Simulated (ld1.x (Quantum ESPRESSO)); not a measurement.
**Scattering properties, TM potential for gallium**

Ga (Z = 31), norm-conserving Troullier–Martins (Kleinman–Bylander form), made with ld1.x (Quantum ESPRESSO) 7.5 (PBE, scalar-relativistic). Core [Ar], reference 3d10 4s1 4p2. Waves: 4s (bound): rc 1.60 bohr; 4p (bound): rc 2.65 bohr; 3d (bound): rc 1.15 bohr. Local part: all-electron potential smoothed inside 1.98 bohr (lloc = -1). Core correction: a·sin(br)/r model core inside 0.75 bohr.

The phase is arctan(r·u′/u) with u = r·R(r), unwrapped; energies in Ry, scanned from -4 to 5 Ry. A pole is an energy at which the radial function vanishes at the test radius. The pseudo phase is shifted by a multiple of π to meet the all-electron one at the reference energy, and phase errors are pseudo minus all-electron; the curves can meet again beyond the range given. Levels narrower than the energy grid can be missing from the lists of poles.

```tsv
channel	radius (bohr)	reference energy (Ry)	poles, all-electron	poles, pseudo	unbroken range about the reference energy with phases within 0.05 rad	phase error 1 Ry above the reference energy (rad)
s	2.89	-0.74	-0.05	-0.06, 3.92	below 1.5	-0.003
p	2.89	-0.25	0.91	0.89	below 2.1	-0.005
d	2.89	-1.55	-1.53, 2.65	-1.53, 2.92	below 0.4	+0.004
```

Phases in the s channel:

| E (Ry) | all-electron | pseudo |
| --- | --- | --- |
| -4.00 | 1.375 | 1.375 |
| -3.52 | 1.357 | 1.357 |
| -3.04 | 1.333 | 1.332 |
| -2.56 | 1.297 | 1.296 |
| -2.08 | 1.236 | 1.236 |
| -1.60 | 1.103 | 1.102 |
| -1.12 | 0.544 | 0.542 |
| -0.64 | -1.170 | -1.170 |
| -0.16 | -1.535 | -1.537 |
| 0.32 | -1.662 | -1.666 |
| 0.80 | -1.754 | -1.764 |
| 1.28 | -1.861 | -1.889 |
| 1.76 | -2.051 | -2.163 |
| 2.24 | -2.580 | -3.224 |
| 2.72 | -3.774 | -4.266 |
| 3.20 | -4.306 | -4.536 |
| 3.68 | -4.488 | -4.661 |
| 4.16 | -4.577 | -4.767 |
| 4.64 | -4.632 | -4.959 |

The calculation behind this took 1.6 s of wall time on one thread (processor not recorded).
